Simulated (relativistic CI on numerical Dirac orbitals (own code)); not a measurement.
## One change at a time: Ds⁸⁵⁺

Base calculation: Dirac-Coulomb-Breit CI, separate exchange-only KLI orbitals for each configuration, a model potential for QED, unscaled Slater integrals.

Configurations in the expansion (outside the closed core [Ne]): 3s2.3p6.3d7, 3s2.3p5.3d8, 3s2.3p4.3d9, 3s.3p6.3d8, 3p6.3d9, 3s.3p5.3d9, 3s2.3p6.3d6.4s, 3s2.3p6.3d6.4p, 3s2.3p6.3d6.4d, 3s2.3p4.3d8.4s, 3s2.3p5.3d7.4s, 3s2.3p6.3d6.4f, 3s2.3p4.3d8.4p, 3s2.3p6.3d5.4s2, 3s2.3p5.3d7.4p, 3s2.3p4.3d8.4d, 3s2.3p6.3d5.4s.4p, 3s.3p5.3d8.4s, 3s2.3p5.3d7.4d, 3s2.3p6.3d5.4s.4d, 3s2.3p6.3d6.5s, 3s2.3p6.3d5.4p2, 3s2.3p5.3d6.4s2, 3s2.3p5.3d7.4f, 3s2.3p6.3d6.5p, 3s.3p6.3d7.4s, 3s2.3p6.3d6.5d, 3s.3p5.3d8.4d, 3s2.3p6.3d6.5f, 3s.3p6.3d7.4p, 3p6.3d8.4s, 3s2.3p5.3d7.5s, 3p6.3d8.4p, 3p6.3d7.4s2. Levels of other configurations are missing.

The lowest level and the first level of each name with at least 55 % of one term (blank where a level has no safe partner in the second run):

| Level | Base (eV) | Shift (eV) |
| --- | --- | --- |
| 3s2.3p6.3d7 4F_9/2 | 0.00 | 0.00 |
| 3s2.3p6.3d7 4F_7/2 | 443.74 | 0.00 |
| 3s2.3p6.3d7 2H_11/2 | 463.97 | 0.00 |
| 3s2.3p6.3d7 2F_7/2 | 480.38 | 0.00 |
| 3s2.3p6.3d7 2F_5/2 | 486.53 | 0.00 |
| 3s2.3p6.3d7 2D_3/2 | 520.52 | 0.00 |
| 3s2.3p6.3d7 4F_5/2 | 898.02 | 0.00 |
| 3s2.3p5.3d8 4G°_11/2 | 1033.07 | +0.40 |
| 3s2.3p5.3d8 4F°_9/2 | 1063.80 | +0.40 |
| 3s2.3p5.3d8 2P°_1/2 | 1086.67 | +0.40 |
| 3s2.3p5.3d8 2P°_3/2 | 1113.03 | +0.40 |
| 3s2.3p5.3d8 4G°_9/2 | 1488.25 | +0.40 |
| 3s2.3p5.3d8 2H°_11/2 | 1518.63 | +0.40 |
| 3s2.3p5.3d8 2G°_9/2 | 1553.99 | +0.40 |
| 3s2.3p5.3d8 2F°_5/2 | 1576.85 | +0.40 |
| 3s2.3p5.3d8 4D°_1/2 | 1980.33 | +0.40 |
| 3s2.3p4.3d9 4F_9/2 | 2126.96 | +0.77 |
| 3s2.3p4.3d9 2P_1/2 | 2145.06 | +0.77 |
| 3s2.3p4.3d9 2D_5/2 | 2176.54 | +0.77 |
| 3s2.3p4.3d9 4P_1/2 | 2611.06 | +0.77 |
| 3s2.3p4.3d9 2D_3/2 | 2646.62 | +0.76 |

At this charge energies of transitions that change n are usually good to better than 1 %, and those within a shell (Δn = 0) to a few per cent.

Problem. One thing was changed in a second run, which moved the levels as shown. Which?
A. QED terms removed
B. P86 correlation estimate
C. configuration mixing switched off
D. Breit term removed

Solution. B. P86 correlation estimate. A correlation estimate moves all levels of a configuration together before mixing; mixed levels move by a weighted share.

LS names give the leading component of a level, which can be under half, so a name can repeat, a term be missing and a line seem to break the LS rules.

Time and hardware: two timed runs behind this took 10 s of wall time each, on one thread (processor not recorded).
